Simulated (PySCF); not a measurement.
Field gradients from PBE0/pcSseg-1 densities (PySCF, non-relativistic) at GFN2-xTB geometries, isolated species, one conformer each; χzz is the principal value of largest magnitude, with Q(14N) = 0.02044 b, Q(33S) = −0.0678 b, Q(35Cl) = −0.0817 b. GFN2-xTB bond lengths can be off by several hundredths of an ångström, more for odd bonds, and the gradients follow them. The basis is small and wasn't made for field gradients, so the couplings can be 20 % off.

(1) Rank these 14N sites by the size of the quadrupole coupling, smallest first.
A. N4 (pyridine-type nitrogen) in `[CH3:1][c:2]1[cH:3][n:4][n:5]([CH2:6][C:7]([F:8])([F:9])[F:10])[c:11]1[CH3:12]`
B. The silicon-bound nitrogen of `CCC1(N[SiH2]S)CC1`
C. The pyridine-type nitrogen of `FC(F)(F)c1cc(Cl)pcn1`
D. The aniline-type nitrogen of `CN(C)c1cpcs1`
E. The silicon-bound nitrogen of `C=C(SC)[C@H](C)[SiH2]N`

(2) Rank these 33S sites by the size of the quadrupole coupling, smallest first.
A. The sulfur bonded to C and Si of `[H]/N=C\C(C)(C)[SiH2]SC`
B. The sulfur bonded to Si and H of `CCC1(N[SiH2]S)CC1`
C. The sulfide sulfur of `C=C(SC)[C@H](C)[SiH2]N`
D. The thiophene-type sulfur of `CN(C)c1cpcs1`

(3) Rank these 35Cl sites by the size of the quadrupole coupling, smallest first.
A. The vinyl chlorine of `O=C1C=C(C/C=C\Cl)C[SiH2]1`
B. The chlorine bonded to C of `O=C(Cl)c1cc(C(F)(F)F)co1`
C. The aryl chlorine of `FC(F)(F)c1cc(Cl)pcn1`

## Answers

(1) E (4.519 MHz), A (4.925 MHz), B (5.235 MHz), C (5.649 MHz), D (5.949 MHz).

(2) D (30.51 MHz), B (32.93 MHz), A (37.29 MHz), C (42.36 MHz).

(3) B (65.17 MHz), A (72.40 MHz), C (76.30 MHz).

All sites together:

| nucleus | site | Vzz (au) | η | χzz (MHz) |
| --- | --- | --- | --- | --- |
| 14N | the silicon-bound nitrogen of C=C(SC)[C@H](C)[SiH2]N | -0.941 | 0.29 | -4.519 |
| 14N | the pyridine-type nitrogen of FC(F)(F)c1cc(Cl)pcn1 | -1.176 | 0.37 | -5.649 |
| 14N | the silicon-bound nitrogen of CCC1(N[SiH2]S)CC1 | -1.090 | 0.29 | -5.235 |
| 14N | N4 (pyridine-type nitrogen) in [CH3:1][c:2]1[cH:3][n:4][n:5]([CH2:6][C:7]([F:8])([F:9])[F:10])[c:11]1[CH3:12] | -1.025 | 0.67 | -4.925 |
| 14N | the aniline-type nitrogen of CN(C)c1cpcs1 | -1.239 | 0.03 | -5.949 |
| 33S | the thiophene-type sulfur of CN(C)c1cpcs1 | 1.915 | 0.70 | -30.51 |
| 33S | the sulfide sulfur of C=C(SC)[C@H](C)[SiH2]N | -2.659 | 0.76 | 42.36 |
| 33S | the sulfur bonded to Si and H of CCC1(N[SiH2]S)CC1 | -2.067 | 0.82 | 32.93 |
| 33S | the sulfur bonded to C and Si of [H]/N=C\C(C)(C)[SiH2]SC | -2.341 | 0.84 | 37.29 |
| 35Cl | the vinyl chlorine of O=C1C=C(C/C=C\Cl)C[SiH2]1 | 3.772 | 0.12 | -72.40 |
| 35Cl | the aryl chlorine of FC(F)(F)c1cc(Cl)pcn1 | 3.975 | 0.13 | -76.30 |
| 35Cl | the chlorine bonded to C of O=C(Cl)c1cc(C(F)(F)F)co1 | 3.395 | 0.30 | -65.17 |

Run times: 8 timed runs behind this (PBE0/pcSseg-1 NMR shielding; inputs of 13 to 21 atoms) took 45 s to 3.1 min of wall time each (median 67 s), on one thread of various Arm Neoverse and Intel Xeon processors (where recorded). Some hosts were shared, so the times are rough.
